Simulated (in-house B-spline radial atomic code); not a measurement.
Configurations of Pu+, with energies counted from [Rn] (5f5/2)6 7s1. All numbers are computed (Dirac-Hartree-Fock, average of each configuration as written; Fermi nucleus of rms radius 5.8948 fm) with a B-spline radial code for spherical atoms, not measured. Energies include first-order Breit, QED and recoil terms.

Occupations are held fixed; configurations that lie above the ionisation limit could autoionise.

```tsv
configuration	E - E(ref) (eV)	highest orbital	its <r> (bohr)
[Rn] (5f5/2)4 (5f7/2)2 7s1	4.1677	7s1/2	4.009
[Rn] (5f5/2)5 (5f7/2)1 (5g7/2)1	10.786	5g7/2	13.74
[Rn] (5f5/2)5 7s1 (11g9/2)1	11.284	11g9/2	85.61
[Rn] (5f5/2)3 (5f7/2)2 7s1 (11p1/2)1	14.406	11p1/2	32.63
[Rn] (5f5/2)1 (5f7/2)4 7s1 (9p1/2)1	14.827	9p1/2	15.7
[Rn] (5f7/2)5 7s1 (9d3/2)1	15.675	9d3/2	21.94
[Rn] (5f7/2)6 11s1	15.75	11s1/2	30.19
[Rn] (5f7/2)6 (8g7/2)1	16.254	8g7/2	42.98
```

Task: Order these further configurations by energy, lowest first.
A. [Rn] (5f5/2)2 (5f7/2)3 7s1 (7d3/2)1
B. [Rn] (5f5/2)3 (5f7/2)2 (5g9/2)1 7s1
C. [Rn] (5f5/2)5 (5f7/2)1 7s1
D. [Rn] (5f5/2)3 (5f7/2)3 7s1
E. [Rn] (5f5/2)1 (5f7/2)5 (7p3/2)1

Result: C (2.3309 eV), D (5.5026 eV), E (10.173 eV), A (12.362 eV), B (13.463 eV).

Task: How far above the reference does [Xe] 4f14 5d10 (5f5/2)3 (5f7/2)3 6s2 (6p1/2)2 (6p3/2)3 7s1 (8g9/2)1 lie?

Result: 34.724 eV; its least bound orbital is 8g9/2 with <r> = 42.89 bohr.

Task: How far above the reference does [Rn] (5f7/2)6 7s1 lie?

Result: 6.4537 eV; its least bound orbital is 7s1/2 with <r> = 4.006 bohr.

Task: How far above the reference does [Rn] (5f7/2)5 7s1 (10d5/2)1 lie?

Result: 16.175 eV; its least bound orbital is 10d5/2 with <r> = 31.19 bohr.

Cost: 17 timed runs behind this needed 1.3 to 7 s of wall time each (median 3 s), on one thread (processor not recorded).
